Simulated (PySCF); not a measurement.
NICS in rings of unrelated molecules.

Probes without a nucleus sit at each ring's centroid and 1 Å off its mean plane on both sides; NICS is minus the shielding there, NICSzz its component along the normal. Level: GIAO PBE0/pcSseg-1 (PySCF, non-relativistic, gas phase) on the GFN2-xTB geometries, one conformer each. Atom numbers follow the mapped SMILES.

Task: Order these rings by mean NICS(1)zz, lowest (most negative) first (ppm).
A. ring C2–C3–C4–C5–C7–C8 in `[F:1][c:2]1[cH:3][cH:4][c:5]([Cl:6])[cH:7][cH:8]1`
B. ring C6–C7–C8–C9 in `[SiH3:1][CH2:2][C:3]1=[CH:4][SiH2:5][C@H:6]2[CH2:7][C@@H:8]1[CH2:9]2`
C. ring C3–C4–P5–C6–C7–N8 in `[N:1]#[C:2][c:3]1[cH:4][p:5][cH:6][cH:7][n:8]1`
D. ring C6–C7–C8 in `[CH:1]#[C:2][Si@@H:3]([SiH2:4][CH3:5])[C@@H:6]1[CH2:7][C@@H:8]1[CH3:9]`
E. ring Si2–Si3–Si4–Si5 in `[NH2:1][SiH:2]1[SiH2:3][SiH2:4][SiH2:5]1`
F. ring C3–Si4–C5–C6 in `[CH2:1]=[CH:2][C@H:3]1[SiH2:4][CH:5]=[C:6]1[CH2:7][CH2:8][SiH3:9]`

Result: A (-26.7), C (-25.7), D (-23.4), B (0.4), F (2.6), E (6.0).

| SMILES | ring | NICS(0) | NICS(1) | NICS(1)zz | HOMA | rms pucker (Å) | ring atoms with four or more neighbours |
| --- | --- | --- | --- | --- | --- | --- | --- |
| Fc1ccc(Cl)cc1 | 6-membered carbocycle; formal bonds all aromatic | -10.6 | -11.1 | -26.7 | 1.00 | 0.00 | 0 |
| N#Cc1cpccn1 | 6-membered ring with N and P; formal bonds all aromatic | -6.3 | -10.5 | -25.7 | 0.94 | 0.00 | 0 |
| C#C[Si@@H]([SiH2]C)[C@@H]1C[C@@H]1C | 3-membered carbocycle; formal bonds all single | -45.0 | -8.6 | -23.4 | – | 0.00 | 3 |
| [SiH3]CC1=C[SiH2][C@H]2C[C@@H]1C2 | 4-membered carbocycle; formal bonds all single | -1.0 | -0.1 | 0.4 | – | 0.16 | 4 |
| C=C[C@H]1[SiH2]C=C1CC[SiH3] | 4-membered ring with Si; formal bonds 1 double, 3 single | 0.4 | -2.5 | 2.6 | – | 0.01 | 2 |
| N[SiH]1[SiH2][SiH2][SiH2]1 | 4-membered ring with 4 Si; formal bonds all single | 3.3 | -0.4 | 6.0 | – | 0.01 | 4 |

NICS(0) gives another order. The isotropic NICS(1) gives another order. HOMA uses Krygowski's 1993 parameters; it is left out where a ring has a four-coordinate atom, a triple bond, no multiple bond or a kind of bond without parameters. NICS(1) and NICS(1)zz are means over the two faces.

Run times: 6 timed runs behind this (PBE0/pcSseg-1 NMR shielding; inputs of 11 to 23 atoms) took 32 s to 3.3 min of wall time each (median 71 s), on one thread of various Arm Neoverse and Intel Xeon processors (where recorded). Some hosts were shared, so the times are rough.
